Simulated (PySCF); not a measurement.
One ligand Y is varied and pulled off as a radical: Zn(CH3)1–Y. Gas-phase values, no solvent. One relaxed conformer stands for each flexible species; it need not be the lowest. Multiplicities are imposed; where one is given, others were not computed. Strings in code marks are SMILES.

Method: PySCF with PBE-D3(BJ)/def2-TZVP // PBE-D3(BJ)/def2-SVP. All candidates: neutral, multiplicity 1. 

* **HOMO**: -5.39 eV
* **LUMO**: -0.82 eV
* **HOMO–LUMO gap**: 4.57 eV

Q: Say which member has these values.
A) [Zn(CH3)(OH)]
B) [Zn(CH3)(Br)]
C) [Zn(CH3)(NH2)]
D) [Zn(CH3)(N(CH3)2)]

A: C, [Zn(CH3)(NH2)]. The others give [Zn(CH3)(OH)]: -6.36 eV, -1.17 eV, 5.19 eV; [Zn(CH3)(Br)]: -6.89 eV, -1.44 eV, 5.45 eV; [Zn(CH3)(N(CH3)2)]: -4.35 eV, -0.77 eV, 3.58 eV
